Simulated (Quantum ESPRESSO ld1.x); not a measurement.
Pa49+, 42 electrons, occupied as [Kr] 4d6. All-electron calculation, scalar-relativistic Kohn-Sham, LDA (Slater exchange, VWN5 correlation), spin-polarised, spherical densities, point nucleus; open shells are filled with parallel spins first. Program: ld1.x of Quantum ESPRESSO 7.5.

Normalised radial functions P(r) = r R(r), r in bohr:

```
   r/bohr * 3d up, o 4s down, + 4p up (the largest magnitude, 2.78, reaches the edge; | marks zero, & curves that meet)
0.0007905                             &  o
 0.001133                             &  o
 0.001611                             &   o
 0.002309                             &    o
  0.00331                             *+    o
 0.004744                             *+    o
 0.006746                             * +   o
 0.009669                             *   &
  0.01386                             |&    +
  0.01986                          o  | *     +
  0.02824                     o       |    *   +
  0.04048                    o        |       +*
  0.05803                          o  |+              *
  0.08317                     +       |       o               *
   0.1183                +            |            o             *
   0.1695                          +  |o                    *
    0.243           o                 |          *   +
   0.3482          o                  |  *                +
   0.4952                      o      *        +
   0.7097                            o*+
    1.017                             &
```

3d up: eigenvalue -5838.6 eV, 0 radial nodes, <r> = 0.138 bohr, 90 % of the charge inside 0.213 bohr. 4s down: eigenvalue -3438.9 eV, 3 radial nodes at r = 0.0157, 0.0652, 0.173 bohr, <r> = 0.303 bohr, 90 % of the charge inside 0.429 bohr. 4p up: eigenvalue -3097.0 eV, 2 radial nodes at r = 0.0611, 0.178 bohr, <r> = 0.317 bohr, 90 % of the charge inside 0.453 bohr.

Run time: the run behind this took 0.82 s on one thread (processor not recorded).
